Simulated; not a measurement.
Reactions of `O[SiH2]S[SiH2][SiH3]`.

Calculated with an electronic-structure code (gas phase, PBE0-D4/def2-TZVP geometries, no zero-point term in ΔE). CBS: MP2 limit from def2 TZ/QZ plus the TZ coupled-cluster correction, frozen cores. This one scheme is used for every species. DFT in def2-TZVPP. Elements past krypton have def2 core potentials. For Sn outer-core shells are correlated without core-valence functions, which leaves a few kJ/mol of doubt a bond. Each species was taken in one conformer, which may not be the lowest.

```csv
reaction,ωB97M-V (kJ/mol),PBE-D4 (kJ/mol),HF/CBS(def2) (kJ/mol),CCSD(T)/CBS(def2) (kJ/mol)
`O[SiH2]S[SiH2][SiH3]` + `[AlH2][Cl]` → `[SiH3][AlH][Cl]` + `O[SiH2]S[SiH3]`,-5,-6,-13,-6
`O[SiH2]S[SiH2][SiH3]` + silanol → `[SiH3]O[SiH2][SiH3]` + `O[SiH2]S`,-36,-22,-65,-35
`O[SiH2]S[SiH2][SiH3]` + `OCF` → `FCO[SiH2][SiH3]` + `O[SiH2]S`,-15,-1,-34,-12
`O[SiH2]S[SiH2][SiH3]` + `N#CN` → `N#CN[SiH2]O` + `[SiH3][SiH2]S`,4,14,-14,3
`O[SiH2]S[SiH2][SiH3]` + `C=C(O)Cl` → `C=C(Cl)O[SiH3]` + `O[SiH2]S[SiH3]`,-89,-62,-110,-86
`O[SiH2]S[SiH2][SiH3]` + `[NH2][AlH][OH]` → `[OH][AlH][NH][SiH3]` + `O[SiH2]S[SiH3]`,-55,-31,-74,-51
`O[SiH2]S[SiH2][SiH3]` + `[NH2][SnH2][OH]` → `[OH][SnH2][NH][SiH3]` + `O[SiH2]S[SiH3]`,-67,-41,-85,-64
```

Largest T1 diagnostic: 0.014, for `N#CN`.

Wall-clock times of runs on species here (4 to 13 atoms): PBE-D4/def2-TZVPP single point (18 runs), 0.5 to 4.4 s each; PBE0-D4/def2-TZVP vibrational analysis (13 runs), 2.9 s to 2.3 min each. They ran on 2 to 4 threads of various AMD EPYC, Arm Neoverse and Intel Xeon processors (where recorded). Some hosts were shared, so the times are rough. The program was a development build.
